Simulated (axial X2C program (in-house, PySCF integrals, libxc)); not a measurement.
# MdSe: the levels of the configuration f13 s0

Calculated with an in-house all-electron X2C program for linear molecules (integrals from PySCF): two-component X2C with atomic mean-field Coulomb and Gaunt terms, basis Md dyall-v3z, Se dyall-v3z (cores contracted in-house). Orbitals come from Hartree–Fock averaged over the configuration Md f13 s0; CI then distributes these electrons over the f, s shells of Md.

R = 2.562 Å (near the minimum of the configuration average).

Active spinors (ω > 0):

```json
{"shell": "f", "ω": "5/2", "ε (eV)": "-13.86", "character": "100% Md f"}
{"shell": "f", "ω": "3/2", "ε (eV)": "-13.76", "character": "100% Md f"}
{"shell": "f", "ω": "1/2", "ε (eV)": "-13.67", "character": "99% Md f"}
{"shell": "f", "ω": "7/2", "ε (eV)": "-11.56", "character": "100% Md f"}
{"shell": "f", "ω": "5/2", "ε (eV)": "-11.48", "character": "100% Md f"}
{"shell": "f", "ω": "3/2", "ε (eV)": "-11.39", "character": "99% Md f"}
{"shell": "f", "ω": "1/2", "ε (eV)": "-11.33", "character": "99% Md f"}
{"shell": "s", "ω": "1/2", "ε (eV)": "-0.84", "character": "58% Md s, 27% Md p, 10% Se p"}
```

Lowest levels of this model:

```json
{"Ω": "1/2", "energy (cm⁻¹)": "0", "g∥": "1.14", "μ (D)": "-11.31", "configuration": "100% f13"}
{"Ω": "3/2", "energy (cm⁻¹)": "79", "g∥": "3.45", "μ (D)": "-11.29", "configuration": "100% f13"}
{"Ω": "5/2", "energy (cm⁻¹)": "538", "g∥": "5.74", "μ (D)": "-11.25", "configuration": "100% f13"}
{"Ω": "7/2", "energy (cm⁻¹)": "1225", "g∥": "8.00", "μ (D)": "-11.20", "configuration": "100% f13"}
{"Ω": "1/2", "energy (cm⁻¹)": "15819", "g∥": "0.86", "μ (D)": "-11.26", "configuration": "100% f13"}
{"Ω": "3/2", "energy (cm⁻¹)": "16167", "g∥": "2.55", "μ (D)": "-11.24", "configuration": "100% f13"}
{"Ω": "5/2", "energy (cm⁻¹)": "16937", "g∥": "4.26", "μ (D)": "-11.21", "configuration": "100% f13"}
```

g∥ is the magnitude of 2⟨Lz + ge Sz⟩ for the +Ω component. μ is positive if the Se end is positive.

(1) From Ω and g∥ of the lowest level, whose 2⟨Lz + ge Sz⟩ is positive, find ⟨Sz⟩ and ⟨Lz⟩ (ge = 2.0023).

Occupations of the active spinors in the lowest level by ω, shell by shell in order of energy: -7/2: 1.00; -5/2: 1.00 1.00; -3/2: 1.00 1.00; -1/2: 1.00 0.00 0.00; 1/2: 1.00 1.00 0.00; 3/2: 1.00 1.00; 5/2: 1.00 1.00; 7/2: 1.00. The leading determinant has weight 1.00 among 67.

This point took 4.4 s on 1 thread of Arm Neoverse V1, on a shared host.

There is no dynamic correlation: spin–orbit spacings and, for f shells, spacings inside one term are the most reliable numbers, splittings between terms come out too wide, and energies between configurations are not reliable, so the lowest level need not be the ground state of the molecule. At most 4 roots were kept for each Ω > 0 (twice that for Ω = 0) within 2.2 eV of the lowest, so higher up levels can be missing between those listed; levels with Ω > 0 are doubly degenerate and listed once, Ω = 0 levels singly. Some active spinors are only partly of the character that their shell is named for, so the shell names and counts are nominal. States that fill the shells left empty in the average are placed too high.

Answers

(1) Ω = ⟨Lz⟩ + ⟨Sz⟩ = 1/2 and ⟨Lz⟩ + ge⟨Sz⟩ = 0.570, so ⟨Sz⟩ = 0.07 and ⟨Lz⟩ = 0.43.
